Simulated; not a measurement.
The numbers below are computed, except where a source is named.
Coulomb parameter of the 5f shell of the uranium ion U+ in the model configuration [Rn] 5f1.5 7s2 7p1.5, as a second difference U = [E(n + 1) + E(n - 1) - 2 E(n)] / (1)^2 with all orbitals relaxed. "Bare": the charge of the atom changes with n. "Screened": the 7p shell takes up the change at fixed total charge, which measures U(5f,5f) + U(7p,7p) - 2 U(5f,7p). Code: a radial shooting solver on a logarithmic mesh with Libxc functionals. Model: scalar-relativistic Kohn-Sham, LDA (Slater exchange, Perdew-Wang correlation), spin-unpolarised, spherical densities, finite nucleus; Fermi nuclear charge, rms radius 5.8571 fm.

| case | configuration | E - E(n) (eV) |
|---|---|---|
| start | [Rn] 5f1.5 7s2 7p1.5 | 0.000 |
| bare +1 | [Rn] 5f2.5 7s2 7p1.5 | -14.384 |
| bare -1 | [Rn] 5f0.5 7s2 7p1.5 | 26.834 |
| screened +1 | [Rn] 5f2.5 7s2 7p0.5 | -9.938 |
| screened -1 | [Rn] 5f0.5 7s2 7p2.5 | 15.384 |

U(bare) = 12.450 eV, U(screened by 7p) = 5.447 eV, against the Slater integral F0(5f,5f) = 18.687 eV with frozen orbitals.

Timing: 5 timed runs behind this needed 0.17 to 0.19 s of wall time each (median 0.18 s), on one thread (processor not recorded).
